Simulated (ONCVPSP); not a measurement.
How hard is this francium ONCV potential?

- Element: francium
- Generator: ONCVPSP 4.0.1
- Type: optimised norm-conserving Vanderbilt (ONCV)
- Functional: PBE
- Relativity: scalar-relativistic
- Frozen core: [Xe] 4f14 5d10
- Valence charge: 9
- Reference configuration: 6s2 6p6 6d1
- Partial waves: 6s: rc 3.34 bohr, ncon 4, nbas 8, qcut 4.4 1/bohr, 2 projectors, debl 3.9 Ha; 6p: rc 4.02 bohr, ncon 4, nbas 7, qcut 3 1/bohr, 3 projectors, debl 2 Ha; 6d: rc 4.52 bohr, ncon 3, nbas 6, qcut 2.4 1/bohr, 1 projector
- Local potential: polynomial inside 2.20 bohr (lpopt 5, dvloc0 2 Ha)
- Core correction: Teter function, fcfact 4, rcfact 1.6

In the s channel the program set the typed energies aside and used -1.068, 0.050 Ha.

Question: For each optimised wave give the share of its norm inside rc, the residual kinetic energy above qcut (Ha) and the cutoffs (Ha) for errors of 10, 1, 0.1 and 0.01 mHa per electron.

Answer:

```
         wave  norm inside rc  residual KE  10 mHa  1 mHa  0.1 mHa  0.01 mHa
           6s           0.986      1.3e-08     1.7    4.6      6.2       7.2
s projector 2           0.077      5.5e-08     1.2    4.0      6.1       7.4
           6p           0.969      5.7e-06     2.3    3.1      3.7       4.3
p projector 2           0.241      9.4e-05     3.0    3.7      4.5       9.7
p projector 3           0.189      5.8e-02     6.0    9.8     16.9      21.2
           6d           0.284      2.1e-05     1.2    1.9      2.5       3.8
```

The occupied waves need 4.6 Ha and 6.2 Ha for 1 and 0.1 mHa. Note: no bound ghost flagged; GHOST(+) flagged for s at 102.3 eV, s at 528.7 eV. 1 of 4 tests not solved or not reliable.

Time and hardware: the ONCVPSP run behind this took 5.3 s (wall time) on one thread (processor not recorded).
